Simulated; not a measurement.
Two structures of C₂H₇AlO, singlet, reached by relaxing down either side of one saddle point (PBE0-D4/def2-TZVP). Energies are electronic, without zero-point energy. Program: an electronic-structure code. Basis: def2-TZVPP and def2-QZVPP. Cores are frozen in the correlated methods. Extrapolation: Hartree–Fock as exp(−7.88 √X), correlation as X^−2.97. First:

Al1  (0.291, -0.466, 1.300)
C2  (-0.021, 0.528, -0.359)
C3  (-0.474, -0.322, -1.547)
O4  (0.795, 0.312, 2.725)
H5  (0.951, 1.252, 2.793)
H6  (0.100, -2.032, 1.433)
H7  (-0.759, 1.315, -0.153)
H8  (0.899, 1.071, -0.611)
H9  (0.262, -1.091, -1.798)
H10  (-0.634, 0.278, -2.447)
H11  (-1.411, -0.844, -1.337)
(Å)

Second:

```xyz
11
angstrom
Al 0.0482 -0.9180 1.8085
C -0.1592 0.9741 -0.2785
C 0.1133 -0.2515 -1.1356
O 1.5988 -0.8614 2.1874
H 0.4985 1.0111 0.6063
H -1.5015 -1.1356 1.6949
H -1.2045 1.0389 0.0357
H 0.0694 1.8910 -0.8257
H 1.1721 -0.3357 -1.3805
H -0.4610 -0.2173 -2.0633
H -0.1741 -1.1959 -0.6493
```

Question: Which bonds change from the first to the second?

Answer: C₂H₇AlO ([CH3][CH2][AlH][OH]) → AlHO ([O][AlH]) + C₂H₆ (CC); bonds formed: C2–H5; bonds broken: Al1–C2, O4–H5.

Question: Give the saddle point's structure and its height above each. (An estimate is asked for; the value comes from the calculation.)

Answer: The calculation gives: 274.0 kJ/mol above the first and 69.9 kJ/mol above the second (CCSD(T) at an estimated basis limit (MP2 extrapolated from triple and quadruple zeta, plus CCSD(T) − MP2 in triple zeta)).
```csv
atom,x (Å),y (Å),z (Å)
Al1,-0.1029,-0.5752,1.6553
C2,-0.0976,0.6955,-0.0966
C3,0.0331,-0.2596,-1.2793
O4,1.3654,0.0044,2.0707
H5,0.8298,0.5739,0.8464
H6,-1.3853,-1.4782,1.7635
H7,-1.1541,0.8987,0.1495
H8,0.2961,1.6867,-0.3388
H9,1.0849,-0.4261,-1.5197
H10,-0.4616,0.1224,-2.1755
H11,-0.4077,-1.2428,-1.0756
```

T1 diagnostic: at most 0.023.

Labels in which every atom is bracketed show which atoms are joined, not bond orders.

For scale, one of the runs: CCSD(T)/def2-TZVPP, 233 basis functions, launched by `dft run in.yaml --threads 4 --pin off --events-out ev --progress --plain --max-ram 9574MiB`. Time: 98 s of wall clock on 4 CPU threads of an AMD EPYC; the host was shared. Peak host memory: 4.1 GiB.
